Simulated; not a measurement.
C6H20In2N2⁺, that is (Me2In-mu-NHMe)2 with one electron fewer. Total charge 1; doublet. Geometry PBE-D4/def2-SVP; atoms count from 1.

Cartesian coordinates in Å:
```
In 1.491 -0.358 -0.681
C 2.750 -1.503 0.672
C 1.182 0.608 -2.586
N 0.721 1.238 0.825
C 0.706 2.640 0.418
In -1.302 0.114 1.052
C -0.911 -0.884 2.944
C -2.615 1.250 -0.230
N -0.496 -1.529 -0.383
C -1.285 -1.888 -1.557
H 2.215 -1.682 1.624
H 3.678 -0.930 0.861
H 3.000 -2.468 0.191
H 1.946 1.396 -2.729
H 1.269 -0.139 -3.397
H 0.174 1.065 -2.611
H 1.251 1.141 1.706
H 0.142 2.769 -0.526
H 0.238 3.290 1.192
H 1.735 3.038 0.264
H 0.105 -1.324 2.934
H -1.666 -1.680 3.087
H -0.993 -0.140 3.759
H -2.871 2.209 0.259
H -2.110 1.451 -1.194
H -3.542 0.673 -0.414
H -0.297 -2.379 0.170
H -2.250 -2.368 -1.277
H -0.753 -2.621 -2.205
H -1.512 -0.991 -2.166
```

In the def2 sets In takes a core potential; there is no spin–orbit coupling. Single mean-field runs in def2-TZVP are fitted with def2-universal-jkfit.

**Question.** Estimate the Mulliken populations of the heavy atoms from the PBE0/def2-TZVP orbitals of the program.

**Answer.** 
| atom | charge (e) | spin (α − β) |
| --- | --- | --- |
| In1 | 0.71 | -0.02 |
| C2 | -0.56 | 0.11 |
| C3 | -0.59 | 0.03 |
| N4 | -0.56 | 0.36 |
| C5 | -0.29 | -0.01 |
| In6 | 0.71 | -0.02 |
| C7 | -0.56 | 0.11 |
| C8 | -0.59 | 0.03 |
| N9 | -0.56 | 0.36 |
| C10 | -0.29 | -0.01 |
Mulliken values depend strongly on the basis.

**Question.** Where does the spin sit?

**Answer.** Summed by element: In -0.04, C 0.24, N 0.73, H 0.07, of 1 unpaired in all. Largest on single atoms: N9 0.36, N4 0.36, C7 0.11.

**Question.** And the Mayer bond orders between heavy atoms (over 0.3)?

**Answer.** In1–C2 0.92 (2.17 Å); In1–C3 0.96 (2.16 Å); In1–N4 0.41 (2.33 Å); In1–N9 0.41 (2.33 Å); N4–C5 0.99 (1.46 Å); N4–In6 0.41 (2.33 Å); In6–C7 0.92 (2.17 Å); In6–C8 0.96 (2.16 Å); In6–N9 0.41 (2.33 Å); N9–C10 0.99 (1.46 Å).
